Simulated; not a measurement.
Task: All-electron atom: Rf in [Rn] 5f14 6d2 7s2 (the NIST ground configuration). Calculated with a radial shooting solver on a logarithmic mesh with Libxc functionals: Dirac Kohn-Sham, Slater X-alpha with alpha = 0.667, spin-unpolarised, spherical densities, point nucleus; open shells fill j = l - 1/2 first. Some entries of the table are withheld. Estimate them.

orbital,occ.,eigenvalue (Ry),r(max) (bohr),<r> (bohr)
1s1/2,2,-11588.40,0.006313,0.01120
2s1/2,2,(1),0.03965,0.04611
2p1/2,2,-2198.834,0.02711,0.03661
2p3/2,4,-1669.441,0.03778,0.04865
3s1/2,2,-595.1294,0.1131,0.1212
3p1/2,2,-561.6241,0.1038,(2)
3p3/2,4,-435.7708,0.1247,(3)
3d3/2,4,-386.0765,0.09487,0.1151
3d5/2,6,-362.7581,0.1002,0.1211
4s1/2,2,-161.9597,0.2506,0.2608
4p1/2,2,(4),0.2457,0.2575
4p3/2,4,(5),0.2848,0.2980
4d3/2,4,-88.07041,0.2709,(6)
4d5/2,6,-82.07297,0.2815,(7)
4f5/2,6,-50.98057,0.2328,0.2827
4f7/2,8,-49.27608,0.2373,0.2881
5s1/2,2,-38.28956,0.5052,0.5246
5p1/2,2,-31.74767,0.5140,0.5384
5p3/2,4,-22.36825,0.5906,0.6224
5d3/2,4,-13.04286,0.6196,0.6731
5d5/2,6,-11.67896,0.6430,0.7010
6s1/2,2,-5.54523,1.047,1.143
6p1/2,2,-3.52582,1.125,1.262
6p3/2,4,-2.02377,1.347,1.548
5f5/2,6,-1.24578,0.7361,0.9329
5f7/2,8,-1.02686,0.7520,0.9645
7s1/2,2,-0.36321,2.775,3.337
6d3/2,2,-0.11925,1.896,(8)
6d5/2,0,-0.06034,2.072,(9)

Result: 
(1) 2s1/2 eigenvalue (Ry): -2273.358
(2) 3p1/2 <r> (bohr): 0.1130
(3) 3p3/2 <r> (bohr): 0.1345
(4) 4p1/2 eigenvalue (Ry): -146.4283
(5) 4p3/2 eigenvalue (Ry): -111.6487
(6) 4d3/2 <r> (bohr): 0.2905
(7) 4d5/2 <r> (bohr): 0.3018
(8) 6d3/2 <r> (bohr): 2.788
(9) 6d5/2 <r> (bohr): 3.242

The run behind this took 0.35 s of wall time on one thread (processor not recorded).
